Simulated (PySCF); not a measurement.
Choosing a molecule for a target property.

All species are isolated and taken at one optimised geometry, non-relativistic unless stated; the electronic structure was computed with PySCF and density fitting.

Dipoles, sizes and rotational constants follow the conformer. The torsions of the flexible species, by atom-mapped SMILES:
- `[CH3:1][CH:2][C@@H:3]([F:4])[CH2:5][O:6][CH2:7][CH3:8]`: C1–C2–C3–F4 -39°, C2–C3–C5–O6 155°, C3–C5–O6–C7 71°, C5–O6–C7–C8 172°
- `[CH2:1]=[CH:2][C:3]([F:4])[CH2:5][F:6]`: C1–C2–C3–F4 0°, C2–C3–C5–F6 0°
- `[CH2+:1]/[C:2]=[CH:3]\[CH2:4][CH2:5][CH2:6][CH3:7]`: C2–C3–C4–C5 -107°, C3–C4–C5–C6 176°, C4–C5–C6–C7 -178°

(1) Wanted: isotropic g value below 2.003 (unrestricted B3LYP/pcH-1, mean-field spin–orbit) and smallest rotational constant above 1.4 GHz (GFN2-xTB), at GFN2-xTB geometries. Which candidate meets both?
A. `[CH2+]/[C]=C\CCCC` [radical]
B. `C#C[Si@@H]1[SiH][SiH2][Si@H]1Cl` [radical]
C. `CC[C+]=[C]C(C)C` [radical]
D. `C=C[C](F)CF` [radical]
E. `C[CH][C@@H](F)COCC` [radical]
F. `N#CC1=C[CH]1` [radical]

## Answers

(1) F. Computed values:
```csv
species,isotropic g value,smallest rotational constant
C[CH][C@@H](F)COCC [radical],2.00255,0.834 GHz
N#CC1=C[CH]1 [radical],2.00270,3.022 GHz
[CH2+]/[C]=C\CCCC [radical],2.00282,0.901 GHz
C=C[C](F)CF [radical],2.00312,1.790 GHz
C#C[Si@@H]1[SiH][SiH2][Si@H]1Cl [radical],2.00464,0.563 GHz
CC[C+]=[C]C(C)C [radical],2.00856,0.960 GHz
```

Time and hardware: 6 timed runs behind this (inputs of 7 to 20 atoms) took 17 to 98 s of wall time each (median 74 s), on one thread of various Arm Neoverse and Intel Xeon processors. The hosts were shared with other jobs, which can slow a run.
